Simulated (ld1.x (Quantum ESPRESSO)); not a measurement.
P (Z = 15) PAW: all-electron and pseudo phase curves

| Item | Value |
| --- | --- |
| Element | phosphorus |
| Generator | ld1.x (Quantum ESPRESSO) 7.5 |
| Type | PAW |
| Functional | PBE |
| Relativity | scalar-relativistic |
| Frozen core | [Ne] |
| Valence charge | 5 |
| Reference configuration | 3s2 3p3 |
| Partial waves | 3s (bound): rcut 1.45, rcutus 1.75 bohr; 3s channel at 2.9 Ry: rcut 1.45, rcutus 1.75 bohr; 3p (bound): rcut 1.05, rcutus 1.40 bohr; 3p channel at 0.4 Ry: rcut 1.05, rcutus 1.40 bohr; 3d channel at -0.1 Ry: rcut 1.55, rcutus 1.85 bohr; 3d channel at 1.7 Ry: rcut 1.55, rcutus 1.85 bohr |
| Local potential | all-electron potential smoothed inside 1.10 bohr (lloc = -1) |
| Core correction | a·sin(br)/r model core, default radius (ld1.x builds one for every PAW set, though the input has nlcc=.false.) |
| Augmentation charge | PSQ, inside the norm-conserving radii |

The phase is arctan(r·u′/u) with u = r·R(r), unwrapped; energies in Ry, scanned from -3 to 5 Ry. A pole is an energy at which the radial function vanishes at the test radius. The pseudo phase is shifted by a multiple of π to meet the all-electron one at the reference energy, and phase errors are pseudo minus all-electron; the curves can meet again beyond the range given. Levels narrower than the energy grid can be missing from the lists of poles.

```csv
channel,radius (bohr),reference energy (Ry),"poles, all-electron","poles, pseudo",unbroken range about the reference energy with phases within 0.05 rad,phase error 1 Ry above the reference energy (rad)
s,2.01,-1.03,1.18,1.17,the whole range,-0.000
p,2.01,-0.40,2.24,2.27,the whole range,+0.000
d,2.01,-0.10,3.23,"3.14, 4.16",below 3.5,-0.002
```

Phases in the d channel:

```csv
E (Ry),all-electron,pseudo
-3.00,1.290,1.290
-2.52,1.267,1.266
-2.04,1.236,1.236
-1.56,1.196,1.195
-1.08,1.138,1.138
-0.60,1.049,1.048
-0.12,0.892,0.892
0.36,0.571,0.570
0.84,-0.116,-0.118
1.32,-0.855,-0.856
1.80,-1.219,-1.219
2.28,-1.395,-1.396
2.76,-1.499,-1.503
3.24,-1.572,-1.589
3.72,-1.630,-1.840
4.20,-1.684,-4.723
4.68,-1.740,-4.796
```

Timing: the calculation behind this needed 3.1 s (wall time) on one thread (processor not recorded).
